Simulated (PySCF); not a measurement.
Isomers C4H3F5O:

A. `InChI=1S/C4H3F5O/c5-3(6)1-10-2(3)4(7,8)9/h2H,1H2/t2-/m0/s1`
B. `C=C(OC(F)(F)F)C(F)F`
C. SMILES FC(F)O/C=C\C(F)(F)F

Spectrum 1. ¹H NMR (300 MHz, computed): δ 6.34 (m, 1H), 5.86 (m, 1H), 5.65 (m, 1H). ¹³C{¹H} NMR (computed): δ 160.0 (C), 129.6 (C), 117.5 (CH), 105.8 (CH2).

Spectrum 2. ¹H NMR (300 MHz, computed): δ 6.55 (m, 1H), 6.48 (m, 1H), 5.35 (m, 1H). ¹³C{¹H} NMR (computed): δ 153.7 (CH), 131.0 (C), 126.3 (CH), 110.7 (CH).

Spectrum 3. ¹H NMR (300 MHz, computed): δ 5.22 (m, 1H), 5.15 (m, 1H), 5.08 (m, 1H). ¹³C{¹H} NMR (computed): δ 131.0 (C), 122.7 (C), 92.3 (CH), 85.9 (CH2).

Computed data (PySCF 2.14.0 with density-fitted response routines): σ from GIAO-PBE0/pcSseg-1, geometry: GFN2-xTB. One averaged value for each set of equivalent atoms, in vacuum, one conformer, non-relativistic.

Scale: ¹H (σ = 31.72 ppm), ¹³C (σ = 186.93 ppm) vs TMS (reference shieldings calculated alike). Splittings of carbon signals by F and P are missing where no couplings were computed. Where no couplings were computed, multiplicities follow the n + 1 count of equivalent neighbours, and m marks all less simple cases (inequivalent or close neighbours, rings, F or P nearby). Shifts are as computed. Against solution values, carbons near 30 ppm lie about +3 ppm off and those near 130 ppm about +5 ppm. Of 1309 compounds with measured shifts, 239 miss one by over three times the rms of a fit or turn the order of signals round; such compounds aren't used in these exercises.

**Question.** Which spectrum belongs to which compound?

**Answer.** 1–B, 2–C, 3–A.

- Spectrum 1 (B): 4 ¹³C signals; δC 160.0 is an alkene carbon bearing oxygen; δC 129.6 is a CF3 carbon.
- Spectrum 2 (C): 4 ¹³C signals; δC 153.7 is an alkene carbon bearing oxygen; δC 131.0 is a CF3 carbon.
- Spectrum 3 (A): 4 ¹³C signals; δC 131.0 is a CF3 carbon; δC 122.7 is a fully substituted sp3 carbon bonded to 2 F.

Timing: 3 timed runs behind this (PBE0/pcSseg-1 NMR shielding; inputs of 13 atoms) needed 25 to 52 s of wall time each, on one thread of Arm Neoverse N1 (where recorded). Some hosts were shared with other jobs, which can slow a run.
